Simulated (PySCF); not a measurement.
Bonds: C1-C2, C2-C3, C3-C4, C4-C5, C5-C6, C6-C7, C7-C8, C8-N9, C7-C10, C10-C2. C1 carries H11, H12; C3 carries H13; C4 carries H14; C5 carries H15; C6 carries H16; C8 carries H17; N9 carries H18; C10 carries H19.

PySCF 2.14 calculation with NMR shieldings at PBE0/pcSseg-1/GIAO and structure optimised with GFN2-xTB; no relativistic terms, one conformer, isolated molecule.

References, each an isolated molecule treated in the same way: 13C (186.93 ppm), 1H (31.72 ppm) vs TMS; 15N (267.73 ppm) against NH3.

```tsv
atoms	nucleus	count	Hirshfeld charge	δ (ppm)
H17	1H	1	0.05	?
C8	13C	1	0.04	173.0
C6	13C	1	-0.04	140.2
C2	13C	1	0.00	153.2
H12	1H	1	0.04	4.76
H11	1H	1	0.04	?
H15	1H	1	0.05	5.76
H13	1H	1	0.05	6.04
H18	1H	1	0.10	?
H14	1H	1	0.05	?
C1	13C	1	-0.11	120.3
C10	13C	1	-0.02	146.7
C4	13C	1	-0.05	134.0
H19	1H	1	0.05	?
C3	13C	1	-0.03	?
N9	15N	1	-0.23	344.3
C5	13C	1	-0.04	139.9
H16	1H	1	0.05	5.70
C7	13C	1	-0.01	138.2
```

Problem. Fill in the missing shifts.

Solution. 
- C3: 148.3 ppm, carbon bonded to 2 C, H
- H18: 11.32 ppm, hydrogen on a nitrogen bonded to C
- H17: 7.70 ppm, hydrogen on a carbon bonded to C, N
- H19: 6.14 ppm, hydrogen on a carbon bonded to 2 C
- H14: 5.54 ppm, hydrogen on a carbon bonded to 2 C
- H11: 4.83 ppm, hydrogen on a carbon bonded to C

OH and NH positions are those of a molecule without intermolecular hydrogen bonds; in solution they move with solvent, concentration and temperature, and exchange usually removes their couplings. Shifts are as computed. Against solution values, carbons near 30 ppm lie about +3 ppm off and those near 130 ppm about +5 ppm. Of 1211 compounds with measured shifts, 218 miss one by over three times the rms of a fit or turn the order of signals round; such compounds aren't used in these exercises. Experimental scales use liquid or dissolved standards, which lie at an offset from isolated NH3 (liquid NH3: subtract about 20 ppm). Unscaled 15N shifts of sp2 nitrogen come out 20 to 40 ppm too high even then.

The PBE0/pcSseg-1 NMR shielding run behind this (19 atoms in its input) took 46 s on one thread (processor not recorded).
